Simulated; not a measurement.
cis-MoCpCl(PEt3)(CO)2 (C₁₃H₂₀ClMoO₂P). Charge 0, multiplicity 1. Geometry PBE-D4/def2-SVP, basis def2-TZVP.

```xyz
38

C    -2.244    0.437    1.643
C    -1.987   -0.495    2.688
C    -2.501   -1.772    2.303
C    -3.108   -1.628    1.005
C    -2.936   -0.260    0.590
C     2.332   -0.110   -0.710
C     2.436   -1.384   -1.548
C    -0.034    1.028   -2.032
C     0.764    2.124   -2.739
C     0.788    2.047    0.519
C     1.178    2.007    1.994
C    -1.062   -1.772   -1.191
C    -0.327   -3.169    0.578
Cl    1.147   -1.314    2.153
Mo   -0.888   -1.291    0.683
O    -1.203   -2.104   -2.312
O    -0.043   -4.301    0.519
P     0.589    0.424   -0.380
H    -1.986    1.503    1.654
H    -1.420   -0.291    3.604
H    -2.463   -2.687    2.906
H    -3.649   -2.408    0.455
H    -3.327    0.187   -0.331
H     2.860    0.746   -1.184
H     2.773   -0.271    0.294
H     1.974   -1.272   -2.550
H     3.500   -1.660   -1.699
H     1.934   -2.228   -1.035
H    -1.081    1.351   -1.845
H    -0.117    0.129   -2.675
H     0.788    3.072   -2.165
H     1.813    1.817   -2.929
H     0.310    2.352   -3.725
H     1.531    2.634   -0.063
H    -0.186    2.568    0.383
H     2.168    1.538    2.147
H     1.216    3.038    2.403
H     0.460    1.415    2.592
```

| run | HOMO (eV) | LUMO (eV) |
| --- | --- | --- |
| A | -4.88 | -2.28 |
| B | -5.72 | -1.54 |
| C | -4.71 | -2.39 |
| D | -5.53 | -1.75 |

In the def2 sets Mo takes a core potential; there is no spin–orbit coupling. B3LYP takes the VWN-RPA correlation. Single mean-field runs in def2-TZVP are fitted with def2-universal-jkfit.

Problem. The runs used B3LYP, PBE, PBE0, r2SCAN. Estimate which is which.

Solution. A r2SCAN (0 % exact exchange); B PBE0 (25 % exact exchange); C PBE (0 % exact exchange); D B3LYP (20 % exact exchange). Exact exchange lowers occupied and raises empty levels; among semilocal functionals meta-GGAs tend to open the gap a little, and such runs are hard to tell apart. The gap grows from 2.32 eV (PBE) to 4.18 eV (PBE0).

Timing: 4 timed runs behind this (inputs of 38 atoms) took 3.7 to 7.5 s of wall time each, on one NVIDIA H100 GPU, with 2 threads of AMD EPYC 7R13. Of these: PBE-D4/def2-TZVP single point, 7 s. Launch command: `dft run in.yaml --threads 2 --pin off --events-out ev --progress --plain --max-ram 22528MiB --backend cuda --devices 0, --max-vram 18GiB`. The hosts and some GPUs were shared, so the times are rough. The program was a development build.
